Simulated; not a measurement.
Np3+, configuration [Rn] 5f4.

Calculated with a radial shooting solver on a logarithmic mesh with Libxc functionals: scalar-relativistic Kohn-Sham, B86b exchange with PBE correlation, spin-polarised, spherical densities, finite nucleus; open shells are filled with parallel spins first (spin-orbit coupling, left out, can overturn this in heavy ions); Fermi nuclear charge, rms radius 5.7436 fm.

Energy parts (eV):
part                       energy
total                  -782294.08
kinetic                 922924.68
electron-nucleus      -1980686.86
Hartree                 288588.74
exchange-correlation    -13120.63

Orbitals (lengths in bohr, moments of r in powers of bohr; r(90%) holds 90 % of the orbital's charge):
orbital  occ.  eigenvalue (eV)  r(90%)
1s down     1        -119056.4  0.0249
1s up       1        -119056.4  0.0249
2s up       1        -22375.23  0.0882
2s down     1        -22375.23  0.0882
2p up       3        -18536.67  0.0862
2p down     3        -18536.67  0.0862
3s up       1        -5688.244   0.214
3s down     1        -5687.856   0.214
3p up       3        -4624.845   0.224
3p down     3        -4624.441   0.224
3d up       5        -3714.182   0.211
3d down     5        -3713.870   0.211
4s up       1        -1476.989   0.450
4s down     1        -1476.739   0.450
4p up       3        -1129.524   0.490
4p down     3        -1129.321   0.490
4d up       5        -784.0274   0.520
4d down     5        -783.8044   0.520
4f up       7        -419.8506   0.537
4f down     7        -419.4843   0.537
5s up       1        -348.8338   0.922
5s down     1        -347.5537   0.920
5p up       3        -241.0268    1.05
5p down     3        -239.3014    1.04
5d up       5        -128.5436    1.25
5d down     5        -126.3559    1.25
6s up       1         -73.8051    2.02
6s down     1         -71.5024    2.04
6p up       3         -47.4180    2.49
6p down     3         -45.6254    2.52
5f up       4         -28.0292    2.13
5f down     0         -25.7394    2.19
6d up       0         -22.9486    3.64
7s up       0         -22.4247    4.51
6d down     0         -21.9611    3.72
7s down     0         -21.7871    4.57

The highest occupied level is 5f up at -28.029 eV. Spin moment in Bohr magnetons: 4. The density falls to 0.001 e/bohr^3 at r = 3.55 bohr. The spin density at the nucleus is -12.83 e/bohr^3 (1s 0.04, 2s -1.08, 3s -9.53, 4s 9.45, 5s -41.53, 6s 29.82). For comparison, the ionisation energy in NIST's Atomic Spectra Database is 33.8 eV (semi-empirical). In exact Kohn-Sham theory the highest level is minus the ionisation energy, but local and semilocal functionals leave it too shallow, through self-interaction and a potential that decays too fast; potentials with the right tail come closer. Summed over all electrons, <r^2> = 51.60 bohr^2, which gives a Langevin (diamagnetic) susceptibility term of -40.9 x 10^-6 cm^3/mol.

Cost: the run behind this took 0.53 s on one thread (processor not recorded).
